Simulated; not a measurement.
Results of a calculation; reference values are marked as such.
All-electron atom: Pa4+ in [Rn] 5f1 (the NIST ground configuration). Level of theory: scalar-relativistic Kohn-Sham, PBEsol, spin-unpolarised, spherical densities, finite nucleus; Fermi nuclear charge, rms radius 5.6995 fm (a radial shooting solver on a logarithmic mesh with Libxc functionals).

Radial electron density D(r) = 4 pi r^2 rho(r):

```
   r/bohr * D(r) (the largest magnitude, 178, reaches the edge; | marks zero)
 0.001145 |       *
 0.001333 |        *
 0.001539 |          *
 0.001777 |            *
 0.002053 |               *
  0.00239 |                 *
  0.00276 |                    *
 0.003187 |                       *
  0.00371 |                           *
 0.004285 |                              *
 0.004949 |                                 *
 0.005715 |                                    *
 0.006653 |                                      *
 0.007684 |                                       *
 0.008874 |                                       *
  0.01025 |                                       *
  0.01193 |                                      *
  0.01378 |                                    *
  0.01591 |                                   *
  0.01838 |                                   *
  0.02139 |                                    *
  0.02471 |                                       *
  0.02853 |                                            *
  0.03322 |                                                 *
  0.03836 |                                                     *
  0.04431 |                                                      *
  0.05117 |                                                    *
  0.05957 |                                               *
  0.06879 |                                           *
  0.07945 |                                           *
  0.09176 |                                              *
   0.1068 |                                                  *
   0.1234 |                                                    *
   0.1425 |                                                *
   0.1659 |                                       *
   0.1915 |                                 *
   0.2212 |                               *
   0.2555 |                                  *
   0.2974 |                                     *
   0.3435 |                                  *
   0.3967 |                          *
   0.4581 |                  *
   0.5333 |             *
   0.6159 |           *
   0.7113 |          *
   0.8215 |        *
   0.9564 |      *
    1.104 |    *
    1.276 |   *
    1.485 |  *
    1.715 | *
    1.981 | *
    2.287 |*
    2.663 *
    3.075 *
    3.552 *
    4.102 *
    4.775 *
    5.514 *
```

D(r) has 4 maxima, at r = 0.00880, 0.0429, 0.120, 0.297 bohr, and minima at 0.0175, 0.0757, 0.213 bohr, inside which lie 1.84, 10.82, 30.11 electrons.

Time and hardware: the run behind this took 0.16 s (wall time) on one thread (processor not recorded).
